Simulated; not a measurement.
Reactions of C3H9BSi, SMILES `CBC=C[SiH3]`.

Calculated with an electronic-structure code (gas phase, PBE0-D4/def2-TZVP geometries, no zero-point term in ΔE). CCSD(T)/CBS is the MP2 limit (def2-TZVPP, def2-QZVPP) plus CCSD(T) − MP2 in def2-TZVPP, frozen cores. This one scheme is used for every species. Double bonds are as drawn, so ΔE can hold a change between cis and trans. Functionals use def2-TZVPP. def2 core potentials past Kr. For In outer-core shells are correlated without core-valence functions, which leaves a few kJ/mol of doubt a bond. One conformer a species, not always the lowest.

```
                                                                        reaction  r2SCAN-D4 (kJ/mol)  ωB97M-V (kJ/mol)  PBE-D4 (kJ/mol)  MP2/CBS(def2) (kJ/mol)
       `CB/C=C/[SiH3]` + `BS[SiH2][SiH2]C` → `BS[SiH2]BC` + `C[SiH2]/C=C/[SiH3]`                  41                38               43                      38
                   `CB/C=C/[SiH3]` + `CN[SiH2]O` → `CBNC` + `O[SiH2]/C=C/[SiH3]`                 -71               -69              -74                     -66
                               `CB/C=C/[SiH3]` + `BCS` → `BCBC` + `[SiH3]/C=C\S`                 -34               -24              -34                     -27
                                   `CB/C=C/[SiH3]` + NH₃ → `N/C=C/[SiH3]` + `BC`                  43                47               44                      56
`CB/C=C/[SiH3]` + `[NH2][In]([Cl])[Cl]` → `C[NH][In]([Cl])[Cl]` + `B/C=C/[SiH3]`                  97                93               94                      93
                                     `CB/C=C/[SiH3]` + NH₃ → `CBN` + `C=C[SiH3]`                -121              -124             -119                    -118
                       `CB/C=C/[SiH3]` + `O[SiH2]F` → `CBO[SiH2]F` + `C=C[SiH3]`                -118              -121             -111                    -116
```

(1) Give the CCSD(T)/CBS values in the same order. (Best estimate.)

Largest T1 diagnostic: 0.014, for `BS[SiH2]BC`.

## Answers

(1) The calculation gave: 38, -68, -22, 57, 90, -119, -118 kJ/mol.

Wall times of runs on species here (4 to 15 atoms): PBE-D4/def2-TZVPP single point (20 runs), 1.1 to 5.5 s each; r2SCAN-D4/def2-TZVPP single point (20 runs), 1.4 to 10 s each; B97M-V/def2-TZVPP single point (16 runs), 1.2 to 15 s each; wB97M-V/def2-TZVPP single point (20 runs), 1.9 to 24 s each; PBE0-D4/def2-TZVP relaxation (20 runs), 2.4 s to 2 min each; CCSD(T)/def2-TZVPP single point (20 runs), 1.6 s to 8.6 min each. They ran on 2 to 4 threads of various AMD EPYC, Arm Neoverse and Intel Xeon processors (where recorded). Some hosts were shared, so the times are rough. The program was a development build.
